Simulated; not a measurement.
The same ligand exchange along the group B, Ga, In.

Computed with an electronic-structure code on PBE0-D4/def2-TZVP structures; ΔE is electronic, products minus reactants. CBS: MP2 limit from def2 TZ/QZ plus the TZ coupled-cluster correction, frozen cores. This one scheme is used for every species. Functionals use def2-TZVPP. Elements past krypton have def2 core potentials. For Ga, In outer-core shells are correlated without core-valence functions, which leaves a few kJ/mol of doubt a bond. Scalar relativity is left out up to krypton. One conformer a species, not always the lowest.

```
                                          reaction  MP2/CBS(def2) (eV)  RPA@PBE/def2-TZVPP (eV)  CCSD(T)/CBS(def2) (eV)
                      `OBCO` + NH₃ → `NBO` + CH₃OH               -1.14                    -1.12                   -1.12
`O[CH2][GaH][OH]` + NH₃ → `[NH2][GaH][OH]` + CH₃OH               -0.76                    -0.70                   -0.73
`O[CH2][InH][OH]` + NH₃ → `[NH2][InH][OH]` + CH₃OH               -0.38                    -0.38                   -0.38
```

Largest T1 diagnostic: 0.016, for `[NH2][InH][OH]`.

Wall-clock times of runs on species here (4 to 9 atoms): PBE0-D4/def2-TZVPP single point (8 runs), 0.46 to 2.1 s each; PBE0-D4/def2-TZVP vibrational analysis (8 runs), 7.5 s to 1.7 min each. They ran on 2 to 4 threads of various AMD EPYC and Arm Neoverse processors (where recorded). Some hosts were shared with other jobs. The program was a development build.
